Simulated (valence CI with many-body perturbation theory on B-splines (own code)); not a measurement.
## E1 transitions of Th⁸⁴⁺

Calculated by configuration interaction combined with many-body perturbation theory (CI+MBPT): four valence electrons over a frozen Dirac-Fock core [He], radial functions for each j: 11 s, 11 p, 9 d, 7 f, 5 g, 2 h, 1 i, with the one-electron correlation potential Σ1, the two-electron term Σ2, the three-electron term Σ3, Breit, model QED; selected CI, second order for the rest (own B-spline code, finite nucleus).

No measured spectrum was set against this ion. As an estimate, large intervals hold to a few tenths of a per cent, small ones and those within an open d or f shell to about a per cent. Among the levels kept, up to 310 cm⁻¹ of a level comes from second order outside the variational space, and about a tenth of that is noise between levels of different J, which matters for small intervals.

Lines 201 to 241 of 241 in falling wavelength, among levels below 22121 eV, chosen from the strongest by gf and those to the six lowest levels. Wavelengths and rates use the calculated energies. Electric multipoles are in the length gauge, E1 and E2 with the static RPA response of the core. Weak lines are less certain than strong ones. Lines between different terms over intervals too small for the method are left out, as are lines whose strength nearly cancels. The highest levels of a list are the least certain.

Levels are named by their leading jj configuration (3d3/2^4 stands for four electrons in 3d with j = 3/2), which in mixed levels can hold well under half, so a name can repeat and another be missing. Letters in brackets count levels of one name in rising energy.

```
λ vac (nm)                           Upper                   Lower   A (s⁻¹)  S (a.u.) with core polarisation  S without
   0.06934  (2s 2p1/2 2p3/2 3d3/2) J=2 [a]  (2s 2p1/2^2 2p3/2) J=1  2.76e+13                         2.27e-05   2.27e-05
   0.06932  (2s 2p1/2 2p3/2 3d3/2) J=1 [a]  (2s 2p1/2^2 2p3/2) J=1  9.03e+12                         4.45e-06   4.46e-06
   0.06930      (2s 2p1/2 2p3/2 3d3/2) J=0  (2s 2p1/2^2 2p3/2) J=1  1.29e+13                         2.12e-06   2.12e-06
   0.06904  (2s 2p1/2 2p3/2 3d3/2) J=1 [b]  (2s 2p1/2^2 2p3/2) J=1  5.74e+12                         2.80e-06   2.80e-06
   0.06889  (2s 2p1/2 2p3/2 3d3/2) J=2 [a]  (2s 2p1/2^2 2p3/2) J=2  7.05e+14                         5.69e-04   5.70e-04
   0.06887  (2s 2p1/2 2p3/2 3d3/2) J=1 [a]  (2s 2p1/2^2 2p3/2) J=2  2.51e+14                         1.21e-04   1.21e-04
   0.06885  (2s 2p1/2 2p3/2 3d3/2) J=3 [a]  (2s 2p1/2^2 2p3/2) J=2  8.87e+14                         1.00e-03   1.00e-03
   0.06868  (2s 2p1/2 2p3/2 3d3/2) J=3 [b]  (2s 2p1/2^2 2p3/2) J=2  3.70e+15                         4.14e-03   4.15e-03
   0.06865  (2s 2p1/2 2p3/2 3d3/2) J=2 [b]  (2s 2p1/2^2 2p3/2) J=2  3.88e+15                         3.10e-03   3.10e-03
   0.06860  (2s 2p1/2 2p3/2 3d3/2) J=1 [b]  (2s 2p1/2^2 2p3/2) J=2  4.29e+15                         2.05e-03   2.05e-03
   0.06858          (2s^2 2p1/2 3d3/2) J=1      (2s^2 2p1/2^2) J=0  4.70e+15                         2.25e-03   2.25e-03
   0.06840          (2s^2 2p3/2 3d3/2) J=2  (2s^2 2p1/2 2p3/2) J=2  1.79e+15                         1.42e-03   1.42e-03
   0.06836          (2s^2 2p3/2 3d3/2) J=3  (2s^2 2p1/2 2p3/2) J=2  3.51e+15                         3.87e-03   3.87e-03
   0.06834          (2s^2 2p3/2 3d3/2) J=1  (2s^2 2p1/2 2p3/2) J=2  6.10e+14                         2.88e-04   2.88e-04
   0.06833          (2s^2 2p3/2 3d3/2) J=2  (2s^2 2p1/2 2p3/2) J=1  1.77e+15                         1.40e-03   1.40e-03
   0.06827          (2s^2 2p3/2 3d3/2) J=1  (2s^2 2p1/2 2p3/2) J=1  2.97e+15                         1.40e-03   1.40e-03
   0.06824          (2s^2 2p3/2 3d3/2) J=0  (2s^2 2p1/2 2p3/2) J=1  3.60e+15                         5.64e-04   5.65e-04
   0.06776  (2s 2p1/2 2p3/2 3p3/2) J=3 [a]  (2s^2 2p1/2 2p3/2) J=2  5.49e+13                         5.90e-05   5.89e-05
   0.06765  (2s 2p1/2 2p3/2 3p3/2) J=1 [a]  (2s^2 2p1/2 2p3/2) J=1  6.49e+14                         2.98e-04   2.97e-04
   0.06764  (2s 2p1/2 2p3/2 3p3/2) J=2 [a]  (2s^2 2p1/2 2p3/2) J=2  1.24e+14                         9.51e-05   9.50e-05
   0.06757  (2s 2p1/2 2p3/2 3p3/2) J=2 [a]  (2s^2 2p1/2 2p3/2) J=1  4.57e+14                         3.48e-04   3.47e-04
   0.06753  (2s 2p1/2 2p3/2 3p3/2) J=2 [b]  (2s^2 2p1/2 2p3/2) J=2  4.66e+14                         3.54e-04   3.54e-04
   0.06750  (2s 2p1/2 2p3/2 3p3/2) J=0 [a]  (2s^2 2p1/2 2p3/2) J=1  1.01e+15                         1.53e-04   1.53e-04
   0.06748  (2s 2p1/2 2p3/2 3p3/2) J=3 [b]  (2s^2 2p1/2 2p3/2) J=2  5.59e+14                         5.94e-04   5.93e-04
   0.06748          (2s 2p1/2^2 3p3/2) J=1      (2s^2 2p1/2^2) J=0  1.02e+15                         4.64e-04   4.63e-04
   0.06747  (2s 2p1/2 2p3/2 3p3/2) J=2 [b]  (2s^2 2p1/2 2p3/2) J=1  1.04e+14                         7.85e-05   7.84e-05
   0.06746  (2s 2p1/2 2p3/2 3p3/2) J=1 [b]  (2s^2 2p1/2 2p3/2) J=2  1.05e+15                         4.79e-04   4.79e-04
   0.06743          (2s^2 2p3/2 3d5/2) J=2  (2s^2 2p1/2 2p3/2) J=2  5.70e+13                         4.31e-05   4.31e-05
   0.06740  (2s 2p1/2 2p3/2 3p3/2) J=1 [b]  (2s^2 2p1/2 2p3/2) J=1  2.20e+13                         9.95e-06   9.94e-06
   0.06736          (2s^2 2p3/2 3d5/2) J=2  (2s^2 2p1/2 2p3/2) J=1  1.56e+13                         1.17e-05   1.17e-05
   0.06736          (2s^2 2p3/2 3d5/2) J=3  (2s^2 2p1/2 2p3/2) J=2  4.65e+13                         4.91e-05   4.91e-05
   0.06729          (2s^2 2p3/2 3d5/2) J=1  (2s^2 2p1/2 2p3/2) J=2  1.06e+13                         4.77e-06   4.77e-06
   0.06720  (2s 2p1/2 2p3/2 3p3/2) J=2 [c]  (2s^2 2p1/2 2p3/2) J=2  8.09e+13                         6.06e-05   6.05e-05
   0.06719  (2s 2p1/2 2p3/2 3p3/2) J=3 [c]  (2s^2 2p1/2 2p3/2) J=2  4.01e+14                         4.21e-04   4.20e-04
   0.06713  (2s 2p1/2 2p3/2 3p3/2) J=2 [c]  (2s^2 2p1/2 2p3/2) J=1  5.16e+14                         3.86e-04   3.85e-04
   0.06711  (2s 2p1/2 2p3/2 3p3/2) J=2 [d]  (2s^2 2p1/2 2p3/2) J=2  3.80e+14                         2.83e-04   2.83e-04
   0.06710  (2s 2p1/2 2p3/2 3p3/2) J=1 [c]  (2s^2 2p1/2 2p3/2) J=2  9.31e+13                         4.17e-05   4.16e-05
   0.06706  (2s 2p1/2 2p3/2 3p3/2) J=0 [b]  (2s^2 2p1/2 2p3/2) J=1  1.17e+13                         1.74e-06   1.74e-06
   0.06704  (2s 2p1/2 2p3/2 3p3/2) J=2 [d]  (2s^2 2p1/2 2p3/2) J=1  2.19e+13                         1.63e-05   1.62e-05
   0.06703  (2s 2p1/2 2p3/2 3p3/2) J=1 [c]  (2s^2 2p1/2 2p3/2) J=1  3.73e+14                         1.67e-04   1.66e-04
   0.06700  (2s 2p1/2 2p3/2 3p3/2) J=1 [d]  (2s^2 2p1/2 2p3/2) J=1  1.44e+13                         6.43e-06   6.43e-06
```

Cost: the calculation behind this needed 2.7 min (wall time) on one thread of AMD EPYC 9R45 (Zen 5). The host was shared with other jobs.
